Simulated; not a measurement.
Consider the cleavage of the B–Zn bond: `[BH2][Zn][NH2]` + `OCF` → `BOCF` + `[NH2][ZnH]`.

Calculated with an electronic-structure code (gas phase, PBE0-D4/def2-TZVP geometries, no zero-point term in ΔE). CCSD(T)/CBS adds triple-zeta CCSD(T) − MP2 to the extrapolated MP2 energy (def2 sets, frozen cores). Functionals use def2-TZVPP. Scalar relativity is left out up to krypton. Each species was taken in one conformer, which may not be the lowest.

`[BH2][Zn][NH2]`:

```xyz
7

B    -0.925   -0.240    1.666
Zn    0.058    0.009   -0.099
N     0.941    0.212   -1.669
H    -0.436    0.047    2.722
H    -2.038   -0.683    1.724
H     1.853    0.626   -1.767
H     0.546    0.030   -2.577
```

`OCF`:

Cartesian coordinates in Å:
```
O -0.033 0.588 -0.908
C -0.064 -0.318 0.119
F -0.783 0.171 1.192
H 0.524 1.331 -0.659
H 0.933 -0.562 0.504
H -0.577 -1.209 -0.248
```

`BOCF`:

```xyz
8

B    -0.150   -0.785   -1.090
O     0.676   -0.080   -0.288
C     0.205    0.554    0.853
F     0.071    1.886    0.593
H    -1.306   -0.910   -0.789
H     0.331   -1.267   -2.070
H    -0.775    0.164    1.146
H     0.948    0.437    1.645
```

`[NH2][ZnH]`:

Cartesian coordinates in Å:
```
N -0.219 0.519 0.617
Zn 0.455 -0.508 -0.722
H -0.399 0.111 1.522
H -0.942 1.195 0.418
H 1.105 -1.317 -1.836
```

Is it downhill or uphill in electronic energy at CCSD(T)/CBS, and by how much? (An estimate is asked.)

The program gave: Downhill: ΔE = -36.2 kcal/mol.

What do these levels give: revPBE, PBE0, r2SCANh, CCSD(T)/def2-SVP, CCSD/def2-TZVPP, HF/CBS(def2)? (Best estimate.)

The calculation gave: revPBE -33.2, PBE0 -35.5, r2SCANh -36.6, CCSD(T)/def2-SVP -40.2, CCSD/def2-TZVPP -37.2, HF/CBS(def2) -39.5 kcal/mol.

What do rigid-rotor, harmonic-oscillator terms from PBE0-D4/def2-TZVP frequencies (298.15 K, 1 bar) make of the CCSD(T)/CBS value? (Best estimate.)

Computed: ΔZPE = -0.5 kcal/mol, ΔH = -37.4 kcal/mol, ΔS = -20 J/(mol·K), ΔG = -36.0 kcal/mol.

Largest T1 diagnostic among the species: 0.016.

From PBE to PBE0 (25 % exact exchange), in def2-TZVPP and without D4, ΔE moves by −1.2 kcal/mol. In def2-TZVPP, CCSD(T) changes the Hartree–Fock value by +2.1 kcal/mol (the triples alone add −0.1 kcal/mol) and MP2 changes it by +1.6 kcal/mol.

Wall times of runs on species here (5 to 8 atoms): CCSD(T)/def2-SVP single point (2 runs), 0.6 to 2.1 s each; PBE0-D4/def2-TZVPP single point (4 runs), 0.9 to 2.8 s each; PBE0-D4/def2-TZVP relaxation (4 runs), 6.5 to 27 s each; CCSD(T)/def2-TZVPP single point (2 runs), 7.5 to 48 s each; PBE0-D4/def2-TZVP vibrational analysis (4 runs), 24 to 79 s each. They ran on 2 threads of Arm Neoverse V1 (where recorded). Some hosts were shared, and the program was a development build.
